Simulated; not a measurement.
Ideal-gas functions of CH3Cl2STa (`[CH3][Ta](=[S])([Cl])[Cl]`) at 298.15 K and 1 bar, from a frequency run at PBE0-D4/def2-TZVP.

Molar mass 298.96 g/mol, point group Cs (symmetry number 1), electronic degeneracy 1, moments of inertia 321.478, 375.266, 481.601 u Å². Harmonic wavenumbers (cm⁻¹, unscaled): 97, 120, 133, 140, 150, 174, 396, 406, 541, 548, 552, 635, 1199, 1399, 1405, 3021, 3112, 3125.

Use S(trans) = R[1.5 ln M + 2.5 ln T − 1.1517]; rotational temperatures θ = 24.2544 K / I; S(rot) = R[ln(√π/σ · √(T³/θAθBθC)) + 1.5]; for each mode x = 1.438777 ν̃/T, S = R[x/(eˣ − 1) − ln(1 − e⁻ˣ)] and H = RT x/(eˣ − 1); 1 cm⁻¹ = 0.0119627 kJ/mol; R = 8.31446 J/(mol·K).

Problem. By hand: the entropy, in J/(mol·K).

Solution. Translation 179.9. Rotation: θ = 0.0754, 0.0646, 0.0504 K, giving 122.8. Vibration, mode by mode: 14.70, 12.97, 12.14, 11.73, 11.18, 10.01, 4.09, 3.94, 2.36, 2.29, 2.26, 1.65, 0.17, 0.08, 0.07, 0.00, 0.00, 0.00, in all 89.6. Electronic 0.0. Sum 392.3 J/(mol·K).

Problem. By hand: H − E and G − E in kJ/mol, counted from the electronic energy.

Solution. Zero-point energy ½ × 17153 × 0.0119627 = 102.6; thermal vibration 14.1; translation, rotation and pV give 4 RT = 9.9. H − E = 126.6 kJ/mol, and G − E = 126.6 − 298.15 × 392.3/1000 = 9.6 kJ/mol.

Vibration gives 23 % of the entropy, 51.5 J/(mol·K) of it from the modes under 150 cm⁻¹: soft modes count most, and the harmonic formula is weakest for them.

Wall-clock times of runs on this molecule (8 atoms): PBE0-D4/def2-TZVP relaxation, 30 s; PBE0-D4/def2-TZVP vibrational analysis, 2.9 min. They ran on 4 threads of Arm Neoverse V1. The hosts were shared, so the times are rough. The program was a development build.
